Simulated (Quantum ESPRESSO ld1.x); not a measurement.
Q: Species: the nobelium ion No3+. Configuration: [Rn] 5f13. All-electron calculation, Dirac Kohn-Sham, LDA (Slater exchange, VWN5 correlation), spin-unpolarised, spherical densities, point nucleus; open shells are shared between the two j in proportion to 2j + 1. Program: ld1.x of Quantum ESPRESSO 7.5.

Spin-orbit splittings of the eigenvalues, e(l+1/2) - e(l-1/2), with zeta = 2 splitting/(2l+1) and mean radii in bohr:

shell  occ.  splitting (eV)  zeta (eV)  <r> j=l-1/2  <r> j=l+1/2
2p        6            6493       4329      0.03804      0.04975
3p        6               ?          ?       0.1169       0.1378
3d       10           289.9      115.9       0.1180       0.1240
4p        6           421.0      280.7       0.2666       0.3063
4d       10           73.65      29.46       0.2993       0.3105
4f       14           20.71      5.917       0.2922       0.2975
5p        6           111.7      74.46       0.5603       0.6434
5d       10           16.37      6.547       0.6995       0.7276
5f       13           2.474     0.7067       0.9943        1.026
6p        6           17.81      11.87        1.319        1.579
6d        0           1.238     0.4952        2.194        2.296
6f        0         0.06531    0.01866        4.833        4.889
7p        0           2.928      1.952        3.253        3.738

Estimate the 3p splitting.

A: 1536 eV (zeta = 1024 eV).

The calculation behind this needed 1.7 s on one thread (processor not recorded).
